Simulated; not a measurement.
Neutral radium inside a hard spherical wall (all orbitals vanish at R), configuration held at [Rn] 7s2 and not refilled when levels cross. Calculated with a radial shooting solver on a logarithmic mesh with Libxc functionals: scalar-relativistic Kohn-Sham, PBEsol, spin-polarised, spherical densities, finite nucleus; Fermi nuclear charge, rms radius 5.7211 fm. Eigenvalues in eV for spin up, with the zero of energy where the potential of the charges vanishes at infinity; a dash marks a level that is unbound or too diffuse for the functional's potential to be trusted. A positive occupied level is held by the wall or, in an anion where self-interaction has pushed it up, behind a barrier. The pressure on the wall is -dE/dV.

R (bohr)  E (hartree)  kinetic (hartree)    e(5d)    e(6s)    e(6p)   e(7s)  e(6d, empty)  e(7p, empty)  pressure (GPa)
free      -24956.6577          28817.556  -69.204  -34.984  -16.614  -3.305        -1.331        -0.992               0
10        -24956.6521          28817.602  -68.913  -34.699  -16.340  -3.072        -1.059        -0.363           0.114
7         -24956.5829          28817.968  -67.487  -33.331  -15.055  -1.425         0.385         2.765            3.11
6         -24956.4753          28818.451  -66.239  -32.181  -14.002   0.577         1.824         6.188            10.9
5         -24956.1735          28819.762  -63.739  -30.012  -12.004   5.369         4.865        13.690            47.4
4         -24955.1354          28824.121  -57.667  -25.086   -7.046  18.915        12.664        32.620             280
3.5       -24953.7041          28829.759  -51.629  -20.168   -1.477  34.705        21.362        52.935             787
3         -24950.4886          28841.581  -41.890  -11.402    9.360  65.118        37.956        90.049            2500
2.5       -24942.4913          28869.310  -25.357    7.048   33.253  128.13        72.823        163.67            9450
1.5       -24832.7110          29208.457   98.229   231.35   304.94  690.02        399.60        778.14          345000

Time and hardware: 10 timed runs behind this took 0.27 to 0.33 s of wall time each (median 0.28 s), on one thread of Arm Neoverse V2. The hosts were shared with other jobs.
